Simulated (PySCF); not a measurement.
NICS in isomers of C9H10N2.

NICS is the negative of the GIAO shielding at a point without a nucleus: at the ring centre (0) and 1 Å above and below it (1); zz is the component along the ring normal. Level: GIAO PBE0/pcSseg-1 (PySCF, non-relativistic, gas phase) on the GFN2-xTB geometries, one conformer each. Atom numbers follow the mapped SMILES.

Question: Order these rings by mean NICS(1)zz, lowest (most negative) first (ppm).
A. ring C4–C5–C6–C7–C8–C9 in `[N:1]#[C:2]/[CH:3]=[C:4]1/[CH2:5][CH2:6][CH2:7][CH2:8][C@@H:9]1[C:10]#[N:11]`
B. ring C6–C7–C8–C9–C10–C11 in `[CH3:1][c:2]1[n:3][n:4]([CH3:5])[c:6]2[cH:7][cH:8][cH:9][cH:10][c:11]12`
C. ring C4–C5–C6–C7–C8–C9 in `[CH:1]1=[N:2][N:3]([c:4]2[cH:5][cH:6][cH:7][cH:8][cH:9]2)[CH2:10][CH2:11]1`
D. ring N3–N4–C5–C6–C11 in `[CH3:1][CH2:2][n:3]1[n:4][cH:5][c:6]2[cH:7][cH:8][cH:9][cH:10][c:11]12`
E. ring N4–C5–C6–C7–N11 in `[CH:1]#[C:2][CH2:3][n:4]1[cH:5][cH:6][c:7]([CH:8]2[CH2:9][CH2:10]2)[n:11]1`

Answer: D (-31.8), B (-29.6), E (-27.9), C (-25.7), A (1.9).

```csv
SMILES,ring,NICS(0),NICS(1),NICS(1)zz,HOMA,rms pucker (Å),ring atoms with four or more neighbours
CCn1ncc2ccccc21,5-membered ring with 2 N; formal bonds all aromatic,-13.5,-12.7,-31.8,0.86,0.00,0
Cc1nn(C)c2ccccc12,6-membered carbocycle; formal bonds all aromatic,-10.2,-12.0,-29.6,0.93,0.00,0
C#CCn1ccc(C2CC2)n1,5-membered ring with 2 N; formal bonds all aromatic,-12.6,-11.3,-27.9,0.95,0.00,0
C1=NN(c2ccccc2)CC1,6-membered carbocycle; formal bonds all aromatic,-8.3,-10.4,-25.7,0.99,0.00,0
N#C/C=C1/CCCC[C@@H]1C#N,6-membered carbocycle; formal bonds all single,-2.3,-2.6,1.9,–,0.23,5
```

NICS(0) gives another order. The isotropic NICS(1) gives the same order. Over the 4 rings with a HOMA value its correlation coefficient with NICS(1)zz is 0.97. HOMA uses Krygowski's 1993 parameters; it is left out where a ring has a four-coordinate atom, a triple bond, no multiple bond or a kind of bond without parameters. NICS(1) and NICS(1)zz are means over the two faces.

Timing: 5 timed runs behind this (PBE0/pcSseg-1 NMR shielding; inputs of 21 atoms) took 50 to 92 s of wall time each (median 56 s), on one thread of Arm Neoverse V1 (where recorded). Some hosts were shared with other jobs.
